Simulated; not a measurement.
Values are calculated unless marked as measured or tabulated.
All-electron atom: Md2+ in [Hg] 5f13 6p5 6d1 (not the ground configuration).

Code: a radial shooting solver on a logarithmic mesh with Libxc functionals. Model: Dirac Kohn-Sham, AM05, spin-unpolarised, spherical densities, finite nucleus; open shells fill j = l - 1/2 first; Fermi nuclear charge, rms radius 5.89 fm (estimated from 0.836 A^(1/3) + 0.57 fm).

Energy parts (eV):
part                       energy
total                  -973984.29
kinetic                1262191.43
electron-nucleus      -2578112.76
Hartree                 357041.06
exchange-correlation    -15104.02

Orbitals (lengths in bohr, moments of r in powers of bohr; <r^-3> diverges for s and p1/2):
orbital  occ.  eigenvalue (eV)  <r^-3>   <1/r>  small-component weight
1s1/2       2        -145684.4       -   146.3                1.59e-01
2s1/2       2        -28240.55       -   37.87                3.82e-02
2p1/2       2        -27372.36       -   37.97                3.85e-02
2p3/2       4        -21221.23   49850   25.41                3.11e-02
3s1/2       2        -7344.084       -   13.60                1.33e-02
3p1/2       2        -6935.505       -   13.54                1.33e-02
3p3/2       4        -5484.094   12890   10.20                1.11e-02
3d3/2       4        -4839.231    2317   10.11                1.10e-02
3d5/2       6        -4562.313    1678   9.508                1.05e-02
4s1/2       2        -1977.724       -   5.837                5.00e-03
4p1/2       2        -1786.117       -   5.737                4.91e-03
4p3/2       4        -1390.120    3579   4.590                4.06e-03
4d3/2       4        -1087.185   616.7   4.420                3.85e-03
4d5/2       6        -1017.263   432.8   4.207                3.66e-03
4f5/2       6        -617.6387   112.9   3.973                3.31e-03
4f7/2       8        -598.0935   104.2   3.893                3.23e-03
5s1/2       2        -468.3173       -   2.660                1.76e-03
5p1/2       2        -388.3021       -   2.550                1.65e-03
5p3/2       4        -284.4024   931.8   2.106                1.33e-03
5d3/2       4        -167.2746   138.0   1.886                1.10e-03
5d5/2       6        -151.9841   94.70   1.799                1.03e-03
6s1/2       2         -78.8694       -   1.101                4.22e-04
6p1/2       2         -54.8741       -  0.9788                3.40e-04
6p3/2       3         -38.8431   132.4  0.7880                2.32e-04
5f5/2       6         -23.8238   13.31   1.277                5.59e-04
5f7/2       7         -21.6435   11.81   1.235                5.28e-04
7s1/2       0         -16.6812       -  0.4037                6.43e-05
6d3/2       1         -14.7453   8.689  0.5159                9.55e-05
6d5/2       0         -13.8213   5.607  0.4855                8.43e-05
7p1/2       0         -12.0734       -  0.3355                4.51e-05
7p3/2       0         -10.1933   16.86  0.2880                3.53e-05

The highest occupied level is 6d3/2 at -14.745 eV. The configuration is held as typed, so some empty levels lie below it. The electron density at the nucleus is 1.324e+07 e/bohr^3. The density falls to 0.001 e/bohr^3 at r = 3.77 bohr.

Timing: the run behind this took 0.24 s of wall time on one thread (processor not recorded).
